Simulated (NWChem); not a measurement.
|  | SMILES | formula | geometry optimised at |
|---|---|---|---|
| A | [F][SnH2][Br] | SnH2BrF | PBE0/def2-SVP |
| B | [SiH](Cl)(Cl)F | SiHCl2F | PBE0/def2-SVP |
| C | [OH][V]([OH])([F])=[S] | VH2SO2F | PBE0/def2-SVP |
| D | [ZnH][Br] | ZnHBr | PBE-D3(BJ)/def2-SVP |

Q: Rank by dipole moment, lowest first, as NWChem gives it at LDA (Slater exchange, VWN5)/def2-SVP; def2 core potentials past Kr. Flexible species stand in one conformer each, which need not be the lowest.

A: B (1.08 D), D (1.71 D), C (2.22 D), A (2.73 D)
